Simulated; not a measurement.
The numbers below are computed, except where a source is named.
All-electron atom: the thulium ion Tm3+ in [Xe] 4f12.

Code: a radial shooting solver on a logarithmic mesh with Libxc functionals. Model: Dirac Kohn-Sham, PBE, spin-unpolarised, spherical densities, finite nucleus; open shells fill j = l - 1/2 first; Fermi nuclear charge, rms radius 5.2256 fm.

Energy parts (hartree):
| part | energy |
|---|---|
| total | -13579.0794 |
| kinetic | 15032.8091 |
| electron-nucleus | -33577.1624 |
| Hartree | 5251.1190 |
| exchange-correlation | -285.8452 |

Orbitals (lengths in bohr, moments of r in powers of bohr; <r^-3> diverges for s and p1/2):
orbital  occ.  eigenvalue (hartree)  <r^-3>  small-component weight
1s1/2       2             -2176.876       -                6.68e-02
2s1/2       2             -368.0903       -                1.50e-02
2p1/2       2             -350.9429       -                1.50e-02
2p3/2       4             -314.9242   12820                1.38e-02
3s1/2       2             -83.69345       -                4.84e-03
3p1/2       2             -76.13838       -                4.78e-03
3p3/2       4             -68.53351    2813                4.42e-03
3d3/2       4             -55.62956   480.2                4.31e-03
3d5/2       6             -53.96775   417.9                4.20e-03
4s1/2       2             -17.48018       -                1.56e-03
4p1/2       2             -14.43924       -                1.48e-03
4p3/2       4             -12.71903   636.7                1.34e-03
4d3/2       4              -7.71142   93.45                1.16e-03
4d5/2       6              -7.39769   79.85                1.12e-03
5s1/2       2              -3.07526       -                3.26e-04
5p1/2       2              -2.22870       -                2.62e-04
5p3/2       4              -1.99899   83.73                2.29e-04
4f5/2       6              -1.33521   12.43                7.08e-04
4f7/2       6              -1.28845   11.87                6.91e-04

The highest occupied level is 4f7/2 at -35.061 eV. The density falls to 0.001 e/bohr^3 at r = 3.11 bohr.

Cost: the calculation behind this needed 0.16 s of wall time on one thread (processor not recorded).
